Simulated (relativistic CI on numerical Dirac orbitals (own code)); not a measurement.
## Crystal-field levels of Bh3+, 6d4

Calculated by Dirac-Coulomb-Breit CI, orbitals from a KLI potential per configuration, QED by a radiative potential, one configuration in a parametric crystal field, unscaled Slater integrals (own radial code). With so little scaling, terms lie 10 to 35 % too far apart, which can change the order of excited levels.

Field parameters in Wybourne normalisation: D4h B²₀ = −7Ds, B⁴₀ = 21(Dq − Dt), B⁴₄ = 21√(5/14) Dq. The field is a parameter set, without covalency.

S is read from ⟨S²⟩ = S(S + 1).

Levels (cm⁻¹, degeneracy): 0 (1), 4705 (1), 6646 (2), 8561 (1), 10521 (1), 11694 (2), 14323 (1), 15221 (2), 15352 (1), 16190 (1), 17144 (1), 17510 (1).

**Question.** Which field gives this pattern?
A. D4h, 10Dq = 17250, Ds = 400, Dt = 700 cm⁻¹
B. D4h, 10Dq = 40700, Ds = -640, Dt = 870 cm⁻¹
C. D4h, 10Dq = 17600, Ds = 1110, Dt = 900 cm⁻¹

**Answer.** C. D4h, 10Dq = 17600, Ds = 1110, Dt = 900 cm⁻¹, ground level with S = 1.46.
